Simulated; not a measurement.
Reactions of `C[SiH](C)[SiH2]Cl`.

Gas-phase electronic energies from the program, PBE0-D4/def2-TZVP geometries. CCSD(T)/CBS adds triple-zeta CCSD(T) − MP2 to the extrapolated MP2 energy (def2 sets, frozen cores). This one scheme is used for every species. Elements past krypton have def2 core potentials. For Br, Ge, I, Nb outer-core shells are correlated without core-valence functions, which leaves a few kJ/mol of doubt a bond. Scalar relativity is left out up to krypton. Each species was taken in one conformer, which may not be the lowest. Close contacts that the SMILES don't draw, and that count in the energies: I···B 2.50 Å in `BCI`.

| reaction | HF/CBS(def2) (kJ/mol) |
| --- | --- |
| `C[SiH](C)[SiH2]Cl` + `C[O][GeH]([NH2])[Cl]` → `C[NH][GeH]([Cl])[O]C` + `C[SiH2][SiH2]Cl` | 73 |
| `C[SiH](C)[SiH2]Cl` + `N[SiH](O)Br` → `CN[SiH](O)Br` + `C[SiH2][SiH2]Cl` | 74 |
| `C[SiH](C)[SiH2]Cl` + `CNC(C)=O` → `C[SiH2][SiH2]Cl` + `CC(=O)N(C)C` | 72 |
| `C[SiH](C)[SiH2]Cl` + `C[SiH2][Al]([F])[Cl]` → `C[SiH](F)[SiH2]Cl` + `C[SiH2][Al]([CH3])[Cl]` | 52 |
| `C[SiH](C)[SiH2]Cl` + `O[SiH3]` → `C[SiH](C)O[SiH3]` + `[SiH3]Cl` | -152 |
| `C[SiH](C)[SiH2]Cl` + `N[SiH](O)S` → `C[SiH](S)[SiH2]Cl` + `C[SiH](N)O` | 3 |
| `C[SiH](C)[SiH2]Cl` + `[CH3][Nb](=[NH])([NH2])[F]` → `C[N]=[Nb]([CH3])([NH2])[F]` + `C[SiH2][SiH2]Cl` | 48 |
| `C[SiH](C)[SiH2]Cl` + `BCI` → `C[SiH](C)I` + `BC[SiH2]Cl` | -167 |
| `C[SiH](C)[SiH2]Cl` + `C=CF` → `C=C(F)[SiH2]Cl` + `C[SiH2]C` | -6 |
| `C[SiH](C)[SiH2]Cl` + `CO[SiH2]CN` → `CO[SiH](C)C` + `NC[SiH2][SiH2]Cl` | -7 |

(1) Give the CCSD(T)/CBS values in the same order. (Best estimate.)

Largest T1 diagnostic: 0.020, for `[CH3][Nb](=[NH])([NH2])[F]`.

Answers

(1) Computed: 81, 84, 71, 60, -119, -1, 54, -135, 4, -5 kJ/mol.

Wall-clock times of runs on species here (5 to 15 atoms): PBE0-D4/def2-TZVP relaxation (28 runs), 5.5 s to 4.8 min each on 2 to 4 threads, plus one NVIDIA H100 GPU for 7 of the runs; PBE0-D4/def2-TZVP vibrational analysis (17 runs), 13 s to 7.8 min each on 2 to 4 threads, plus one NVIDIA H100 GPU for 2 of the runs. They ran on various AMD EPYC, Arm Neoverse and Intel Xeon processors (where recorded). Some hosts and some GPUs were shared with other jobs. The program was a development build.
